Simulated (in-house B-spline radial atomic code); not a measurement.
## Ionising Md8+ with different functionals

Computed with an all-electron radial atomic-structure program (B-spline basis): four-component Dirac-Coulomb Hamiltonian, Fermi nucleus of rms radius 5.89206 fm, spin-restricted, spherical fractional occupations for the functionals. The ionisation energy is the difference of two self-consistent energies, [Rn] 5f7 → [Rn] 5f6, without Breit or QED terms; ε is the level of the shell that loses the electron (mean over j). The electron is taken from both j subshells in proportion to 2j + 1, so the result is a j average, not the step between ground levels.

Hybrids are left out here: with spherical fractional occupations of an open shell their exact exchange keeps a self-interaction that integer-occupation calculations don't have.

```
           method  rung  ΔSCF (eV)  -ε(5f) (eV)
         LDA VWN5   LDA     142.70       131.70
 relativistic LDA   LDA     142.97       131.97
         LDA PW92   LDA     142.69       131.69
LDA exchange-only   LDA     140.59       129.62
              PBE   GGA     142.44       131.45
           PBEsol   GGA     142.48       131.48
             BLYP   GGA     142.09       131.10
             RPBE   GGA          ?            ?
             PW91   GGA     142.52       131.52
             BP86   GGA     142.53       131.53
             AM05   GGA          ?            ?
             OLYP   GGA     143.26       132.22
```

What does AM05 give?

ΔSCF 142.53 eV, and -ε(5f) = 131.53 eV.

What does RPBE give?

ΔSCF 142.41 eV, and -ε(5f) = 131.41 eV.

How do they compare with the NIST value?

NIST lists 144 eV ± 2.2 (tabulated theory, ground level to ground level). Errors run from -3.31 to -0.64 eV; all lie within about twice that uncertainty, so the table can't rank the methods.

Cost: 12 timed runs behind this took 2.4 to 2.6 s of wall time each (median 2.5 s), on one thread (processor not recorded).
